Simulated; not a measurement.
The numbers below are computed, except where a source is named.
Effect of the nuclear size on the radon ion Rn+, [Hg] 6p5. Level of theory: Dirac Kohn-Sham, BLYP, spin-unpolarised, spherical densities, finite nucleus; open shells are shared between the two j in proportion to 2j + 1; Fermi nuclear charge, rms radius 5.6915 fm (a radial shooting solver on a logarithmic mesh with Libxc functionals). The rms radius is varied about that value; shifts are against it.

\begin{tabular}{lrrrrrrrrr}
rms radius (fm) & total energy shift (eV) & density at nucleus (e/bohr^3) & 1s1/2 shift (meV) & 2s1/2 shift (meV) & 5p1/2 shift (meV) & 6s1/2 shift (meV) & 6p1/2 shift (meV) & 6p3/2 shift (meV) & 7s1/2 (empty) shift (meV) \\ \hline
4.7126 & -64.3 & 4.122e+06 & -25300 & -4010 & -0.116 & -8.38 & 0.346 & 0.776 & -1.11 \\
5.424 & -18.2 & 3.85e+06 & -7170 & -1130 & -0.035 & -2.37 & 0.097 & 0.220 & -0.314 \\
5.6915 & 0 & 3.761e+06 & 0.000 & 0.000 & 0.000 & 0.000 & 0.000 & 0.000 & 0.000 \\
5.9078 & 15.0 & 3.694e+06 & 5930 & 938 & 0.030 & 1.96 & -0.081 & -0.182 & 0.260 \\
6.6818 & 71.2 & 3.479e+06 & 28100 & 4440 & 0.154 & 9.27 & -0.379 & -0.860 & 1.23 \\
\end{tabular}

Slopes of the eigenvalues against <r^2> in GHz/fm^2, as finite differences over the two radii next to the reference (eigenvalue slopes, not the field-shift constants of lines): 1s1/2 578000, 2s1/2 91400, 5p1/2 2.88, 6s1/2 191, 6p1/2 -7.85, 6p3/2 -17.7, 7s1/2 (empty) 25.3.

Cost: 5 timed runs behind this took 0.23 to 0.24 s of wall time each (median 0.24 s), on one thread (processor not recorded).
